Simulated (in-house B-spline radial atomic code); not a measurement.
The outermost shell (largest non-relativistic mean radius) with and without relativity; Dirac values are averaged over j. Computed with an all-electron radial atomic-structure program (B-spline basis): non-relativistic Hartree-Fock and Dirac-Hartree-Fock, averages of the configuration (point nuclei without relativity, finite nuclei with it).

```
ion           configuration  outermost shell  radius non-relativistic (bohr)  radius Dirac (bohr)  radius change (%)  level non-relativistic (eV)  level Dirac (eV)  spin-orbit splitting (eV)
 Ti            [Ar] 3d2 4s2               4s                          3.7662                3.741            -0.6681                       -6.038           -6.0857                          -
 Cr            [Ar] 3d5 4s1               4s                          3.8431               3.7938            -1.2821                       -5.647           -5.7391                          -
 Nd            [Xe] 4f4 6s2               6s                          4.9887               4.7678             -4.427                       -4.518           -4.7391                          -
 Sm            [Xe] 4f6 6s2               6s                          4.8827               4.6454              -4.86                       -4.616           -4.8649                          -
 Eu            [Xe] 4f7 6s2               6s                          4.8336                4.588            -5.0812                       -4.663           -4.9262                          -
 Rn  [Xe] 4f14 5d10 6s2 6p6               6p                          2.5434               2.4688             -2.934                      -11.647           -11.868                     4.2546
 Fr                [Rn] 7s1               7s                          6.6297               5.9221            -10.674                       -3.209           -3.6112                          -
 Bk            [Rn] 5f9 7s2               7s                          5.0462               4.2911            -14.963                       -4.473           -5.3401                          -
 Es           [Rn] 5f11 7s2               7s                          4.9689               4.1843            -15.791                       -4.542           -5.4788                          -
 Rg      [Rn] 5f14 6d10 7s1               7s                          4.0523               2.6217            -35.303                       -5.470           -11.432                          -
 Fl  [Rn] 5f14 6d10 7s2 7p2               7p                          3.7465                3.552            -5.1924                       -6.172           -6.5675                     4.6598
```

Timing: 22 timed runs behind this needed 0.07 to 2.6 s of wall time each (median 0.84 s), on one thread (processor not recorded).
